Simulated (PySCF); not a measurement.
Values are calculated unless marked as measured or tabulated.
# Si2GeBPH9

Si2GeBPH9 is a small molecule (built as: Ge site whose three back bonds go to H, PHSiH3, BHSiH3), neutral, doublet. The structure, one conformer, was relaxed in the gas phase by PBE0-D3(BJ)/def2-SVP. No frequency run checks that it is a minimum.

SMILES: [SiH3][BH][GeH][PH][SiH3]

```xyz
14

Ge   -0.395    0.338    0.445
P    -1.536   -1.452    1.317
Si   -2.289   -2.297   -0.648
B     1.515    0.765    0.677
Si    2.280    2.443   -0.106
H    -1.422    1.255   -0.251
H    -0.393   -2.298    1.445
H    -1.220   -2.482   -1.674
H    -3.308   -1.335   -1.161
H    -2.938   -3.613   -0.368
H     2.181   -0.038    1.287
H     1.253    3.286   -0.800
H     2.916    3.291    0.957
H     3.350    2.123   -1.109
```
Atom numbers follow the order of the file, from 1.

EPR values by unrestricted B3LYP, IGLO-III on B P Si, def2-TZVP-core on Ge, pcH-1 on H (-core: s and p functions uncontracted, three tight s functions added).

Question: Predict g and the largest hyperfine couplings. Where does the spin sit?

Answer: g = 2.0021, 2.0049, 2.0230. The spin sits on Ge1 (58 %, bonded to 1 B + 1 P + 1 H), B4 (39 %, bonded to 1 Ge + 1 Si + 1 H) by Mulliken populations.
```tsv
atom	isotope	isotropic (MHz)	dipolar, principal values (MHz)
P2	31P	106.0	-23.3, -15.1, 38.4
Ge1	73Ge	-6.9	-46.2, 22.5, 23.7
Si3	29Si	-41.3	-5.8, 2.7, 3.1
B4	11B	12.8	-16.7, -16.1, 32.7
H14	1H	28.6	-1.4, -1.0, 2.4
H6	1H	-24.1	-6.8, 1.1, 5.7
```

Question: How do the isotropic couplings move with BHandHLYP?

Answer: P2 106.0 to 85.1 MHz, Ge1 -6.9 to -19.2 MHz, Si3 -41.3 to -40.1 MHz, B4 12.8 to 5.1 MHz.

Hyperfine couplings lack scalar relativity, which matters from Cu on.

Time and hardware: of two timed runs behind this (inputs of 14 atoms), the shorter took 4.5 min of wall time and the longer 4.9 min, on one thread of Arm Neoverse V1. The hosts were shared, so the times are rough.
